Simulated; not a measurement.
The numbers below are computed, except where a source is named.
Task: The hassium ion Hs2+, 106 electrons, occupied as [Rn] 5f14 6d5 7s1. Code: a radial shooting solver on a logarithmic mesh with Libxc functionals. Model: scalar-relativistic Kohn-Sham, revPBE, spin-polarised, spherical densities, point nucleus; open shells are filled with parallel spins first (spin-orbit coupling, left out, can overturn this in heavy ions). Some entries of the table are withheld. Estimate them.

| orbital | occ. | eigenvalue (hartree) | r(max) (bohr) | <r^2> (bohr^2) |
|---|---|---|---|---|
| 1s up | 1 | -6437.925 | 0.005743 | 0.0001580 |
| 1s down | 1 | -6437.925 | 0.005743 | 0.0001580 |
| 2s up | 1 | -1288.076 | 0.03662 | 0.002312 |
| 2s down | 1 | -1288.070 | 0.03662 | 0.002312 |
| 2p up | 3 | -986.3900 | 0.03347 | 0.002341 |
| 2p down | 3 | -986.3849 | 0.03347 | 0.002341 |
| 3s up | 1 | -341.8151 | 0.1055 | 0.01500 |
| 3s down | 1 | -341.8131 | 0.1055 | 0.01500 |
| 3p up | 3 | -261.0242 | 0.1133 | 0.01764 |
| 3p down | 3 | -261.0222 | 0.1133 | 0.01764 |
| 3d up | 5 | -209.3491 | 0.09361 | 0.01498 |
| 3d down | 5 | -209.3453 | 0.09361 | 0.01498 |
| 4s up | 1 | -95.89943 | 0.2340 | 0.06728 |
| 4s down | 1 | -95.89479 | 0.2340 | 0.06728 |
| 4p up | 3 | -69.78124 | 0.2598 | 0.08397 |
| 4p down | 3 | -69.77705 | 0.2598 | 0.08397 |
| 4d up | 5 | -50.09449 | 0.2624 | 0.09056 |
| 4d down | 5 | -50.08946 | 0.2624 | 0.09055 |
| 4f up | 7 | -31.25525 | 0.2220 | 0.08289 |
| 4f down | 7 | -31.25047 | 0.2220 | 0.08288 |
| 5s up | 1 | -24.30504 | 0.4693 | 0.2641 |
| 5s down | 1 | -24.29394 | 0.4693 | 0.2641 |
| 5p up | 3 | -15.74432 | 0.5348 | 0.3521 |
| 5p down | 3 | -15.73488 | 0.5348 | 0.3521 |
| 5d up | 5 | -8.72015 | 0.5904 | 0.4600 |
| 5d down | 5 | -8.71096 | 0.5905 | 0.4593 |
| 6s up | 1 | -4.59950 | 0.9508 | 1.169 |
| 6s down | 1 | -4.55226 | 0.9479 | 1.151 |
| 6p up | 3 | -2.46634 | 1.164 | 1.879 |
| 6p down | 3 | -2.36817 | 1.153 | 1.828 |
| 5f up | 7 | -2.28527 | (1) | 0.7608 |
| 5f down | 7 | -2.26237 | (2) | 0.7446 |
| 7s up | 1 | -0.92192 | 2.205 | 6.675 |
| 6d up | 5 | (3) | (4) | 4.040 |
| 7s down | 0 | -0.78623 | 2.246 | 7.044 |
| 6d down | 0 | (5) | (6) | 4.123 |

Result: 
(1) 5f up r(max) (bohr): 0.6698
(2) 5f down r(max) (bohr): 0.6693
(3) 6d up eigenvalue (hartree): -0.89333
(4) 6d up r(max) (bohr): 1.569
(5) 6d down eigenvalue (hartree): -0.74884
(6) 6d down r(max) (bohr): 1.540

Timing: the run behind this took 0.4 s on one thread (processor not recorded).
